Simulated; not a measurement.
Species: La+. Configuration: [Kr] 4d10 5s2 5p5 5d2 6s1 (not the ground configuration). All-electron calculation, Dirac Kohn-Sham, LDA (Slater exchange, Perdew-Wang correlation), spin-unpolarised, spherical densities, point nucleus; open shells are shared between the two j in proportion to 2j + 1. Program: a radial shooting solver on a logarithmic mesh with Libxc functionals.

Unscreened Slater integrals over Kohn-Sham orbitals (eV). Large and small components are both included. Empty in this configuration: 6p1/2.

integral           value
F0(6s1/2,6s1/2)   6.2714
F0(6s1/2,5d5/2)   7.1661
G2(6s1/2,5d5/2)   2.1249
F0(6s1/2,5d3/2)   7.1943
G2(6s1/2,5d3/2)   2.0607
F0(6s1/2,5p3/2)   7.6997
G1(6s1/2,5p3/2)  0.66274
F0(6s1/2,6p1/2)   5.6539
G1(6s1/2,6p1/2)   3.6682
F0(5d5/2,5d5/2)   9.2238
F2(5d5/2,5d5/2)   4.7723
F4(5d5/2,5d5/2)   3.1459
F0(5d5/2,5d3/2)   9.2972
F2(5d5/2,5d3/2)   4.8097
G2(5d5/2,5d3/2)   4.8082
G4(5d5/2,5d3/2)   3.1701
F0(5d5/2,5p3/2)   10.752
F2(5d5/2,5p3/2)   5.1143
G1(5d5/2,5p3/2)   5.9099
G3(5d5/2,5p3/2)   3.6481
F0(5d5/2,6p1/2)   6.2092
G3(5d5/2,6p1/2)   1.0983
F0(5d3/2,5d3/2)   9.3726
F2(5d3/2,5d3/2)   4.8501
F0(5d3/2,5p3/2)   10.876
F2(5d3/2,5p3/2)   5.2210
G1(5d3/2,5p3/2)   6.1036
G3(5d3/2,5p3/2)   3.7661
F0(5d3/2,6p1/2)   6.2269
G1(5d3/2,6p1/2)   1.3813
F0(5p3/2,5p3/2)   13.605
F2(5p3/2,5p3/2)   7.3274
F0(5p3/2,6p1/2)   6.5480
G2(5p3/2,6p1/2)  0.40801
F0(6p1/2,6p1/2)   5.2224

Cost: the run behind this took 0.23 s (wall time) on one thread (processor not recorded).
